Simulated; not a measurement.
Input:
A basis named .json is the Basis Set Exchange file of that set.

Input:
```yaml
crystal:
  periodic: [false, false, false]
  atoms:
    - {symbol: C, position_ang: [1.68921057, -0.38959497, -0.52708370]}
    - {symbol: C, position_ang: [0.75462190, 0.15395693, 0.24251572]}
    - {symbol: C, position_ang: [-0.62612724, 0.49238941, -0.22442466]}
    - {symbol: O, position_ang: [-1.62950208, -0.17134035, 0.54492743]}
    - {symbol: H, position_ang: [1.50020664, -0.61143889, -1.57187190]}
    - {symbol: H, position_ang: [2.67602028, -0.62453304, -0.14926218]}
    - {symbol: H, position_ang: [0.95992023, 0.36218275, 1.28875840]}
    - {symbol: H, position_ang: [-0.72965390, 0.26416257, -1.29209074]}
    - {symbol: H, position_ang: [-0.82542426, 1.55786458, -0.09042587]}
    - {symbol: H, position_ang: [-1.45128369, -1.11802335, 0.50942869]}
basis:
  gaussian:
    orbitals: cc-pVTZ
    fitting: {mean_field: def2-universal-jkfit, correlation: cc-pVTZ-RIFIT.json}
magnetization: {spin_polarized: false}
correlation: {method: mp2, electrons: outside_noble_gas}
```

Q: What final total energy does it print?

A: -192.73889 Eh (RI-MP2/cc-pVTZ). The basis has 204 functions.
